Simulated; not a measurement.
Harmonic frequencies (cm⁻¹) at PBE0-D4/def2-TZVP from the program: 178, 208, 243, 314, 468, 689, 801, 904, 1008, 1049, 1076, 1159, 1188, 1268, 1310, 1402, 1457, 1478, 1505, 3056, 3129, 3136, 3154, 3174.

Q: Which molecule is it?
A. `[TeH]B1CN=CO1`
B. `C/C(O)=C/Br`
C. `C[C@H]1O[C@@H]1Br`
D. `C=C(Br)CO`

A: C.

Wall times of runs on species here: PBE0-D4/def2-TZVP vibrational analysis (4 runs), 62 s to 3.9 min each. They ran on 4 threads of various AMD EPYC and Arm Neoverse processors. Shared hosts; development build.
